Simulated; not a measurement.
Consider the redistribution: `[OH][Al]([F])[F]` + `CC[SiH2][SiH3]` → `C[CH2][Al]([OH])[F]` + `F[SiH2][SiH3]`.

Isolated molecules relaxed with PBE0-D4/def2-TZVP; ΔE leaves out vibrations. CCSD(T)/CBS adds triple-zeta CCSD(T) − MP2 to the extrapolated MP2 energy (def2 sets, frozen cores). DFT in def2-TZVPP. One conformer a species, not always the lowest.

```csv
level,ΔE (kcal/mol),difference from CCSD(T)/CBS
LDA (SPW92),11.8,-1.5
r2SCAN-D4,12.8,-0.5
ωB97X-V,11.9,-1.4
r2SCANh,12.6,-0.7
BHLYP,10.8,-2.5
CAM-B3LYP,10.5,-2.8
SCS-MP2/def2-TZVPP,13.4,0.1
HF/def2-QZVPP,10.9,-2.4
MP2/def2-QZVPP,14.2,0.9
HF/CBS(def2),11.0,-2.3
CCSD(T)/CBS,13.3,0
```

Largest T1 diagnostic among the species: 0.013.

In def2-TZVPP, CCSD(T) changes the Hartree–Fock value by +2.8 kcal/mol (the triples alone add +0.3 kcal/mol) and MP2 changes it by +3.5 kcal/mol. At CCSD(T), def2-SVP lies +2.5 kcal/mol from the extrapolated value and def2-TZVPP +0.2 kcal/mol. Leaving LDA and LC-ωPBE aside and taking each functional with its dispersion term where it has one, the values, not all of them listed here, spread over 2.1 kcal/mol, from CAM-B3LYP-D4 to revPBE-D4.

CCSD(T)/CBS has its own doubt, a few kJ/mol and more with outer-core shells, so smaller differences from it don't rank the levels.

Wall-clock times of runs on species here (5 to 14 atoms): revPBE-D4/def2-TZVPP single point (4 runs), 0.85 to 2.4 s each; PBE0-D4/def2-TZVP vibrational analysis (4 runs), 28 s to 3.1 min each. They ran on 2 to 4 threads of various AMD EPYC and Arm Neoverse processors (where recorded). Some hosts were shared, so the times are rough. The program was a development build.
